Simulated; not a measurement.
Numerical settings for the hassium ion Hs12+, [Rn] 5f10. All-electron calculation, scalar-relativistic Kohn-Sham, SCAN, spin-polarised, spherical densities, finite nucleus; open shells are filled with parallel spins first (spin-orbit coupling, left out, can overturn this in heavy ions); meta-GGA in the generalised Kohn-Sham scheme; Fermi nuclear charge, rms radius 5.97 fm (estimated from 0.836 A^(1/3) + 0.57 fm). Program: a radial shooting solver on a logarithmic mesh with Libxc functionals. The defaults (mesh step 0.008 in ln r, mesh end at 40 bohr or more with all orbitals vanishing there, Anderson mixing 0.5 over 9 steps, residual threshold near 1e-9 with the energy settled to 1e-9 hartree or 1e-11 of itself, here a cap of 53 iterations) give E = -42488.610 hartree and 6p at -231.79 eV in 13 iterations. Run on one thread of a shared host, so times are rough (Intel(R) Xeon(R) 6975P-C): 0.27 s of CPU time, 0.27 s wall, 13 iterations on 2189 mesh points. Changes against that run (0 stands for a change within the tolerance of the run):

[
 {"setting": "mesh step in ln r 0.2", "iterations": "2", "converged": "no", "E (mhartree)": "diverged", "e(6p) (meV)": "-", "CPU (s)": "0.01"},
 {"setting": "mesh step in ln r 0.012", "iterations": "13", "converged": "yes", "E (mhartree)": "-0.621", "e(6p) (meV)": "+0.0881", "CPU (s)": "0.18"},
 {"setting": "mesh step in ln r 0.12", "iterations": "2", "converged": "no", "E (mhartree)": "diverged", "e(6p) (meV)": "-", "CPU (s)": "0.01"},
 {"setting": "mesh end (bohr) 400", "iterations": "13", "converged": "yes", "E (mhartree)": "-0.0215", "e(6p) (meV)": "0", "CPU (s)": "0.28"},
 {"setting": "mesh end (bohr) 2", "iterations": "13", "converged": "yes", "E (mhartree)": "+1.26e+03", "e(6p) (meV)": "+8.29e+03", "CPU (s)": "0.23"},
 {"setting": "residual threshold 0.001", "iterations": "11", "converged": "yes", "E (mhartree)": "+0.00842", "e(6p) (meV)": "+0.09", "CPU (s)": "0.26"},
 {"setting": "residual threshold 1e-16", "iterations": "53", "converged": "no", "E (mhartree)": "0", "e(6p) (meV)": "0", "CPU (s)": "0.52"},
 {"setting": "mixing 0.05", "iterations": "18", "converged": "yes", "E (mhartree)": "0", "e(6p) (meV)": "0", "CPU (s)": "0.38"},
 {"setting": "linear mixing, mixing 0.8", "iterations": "22", "converged": "yes", "E (mhartree)": "0", "e(6p) (meV)": "-0.0142", "CPU (s)": "0.43"},
 {"setting": "linear mixing, mixing 0.5", "iterations": "24", "converged": "yes", "E (mhartree)": "0", "e(6p) (meV)": "-0.00588", "CPU (s)": "0.45"},
 {"setting": "mixing history 3", "iterations": "14", "converged": "yes", "E (mhartree)": "0", "e(6p) (meV)": "+0.0454", "CPU (s)": "0.27"},
 {"setting": "iteration cap 3", "iterations": "3", "converged": "no", "E (mhartree)": "+286", "e(6p) (meV)": "-4.93e+03", "CPU (s)": "0.08"}
]

Settings that end as converged yet miss the energy by more than 1 mhartree: mesh end (bohr) 2 (+1.26 hartree). A mesh that ends early acts as a hard wall.
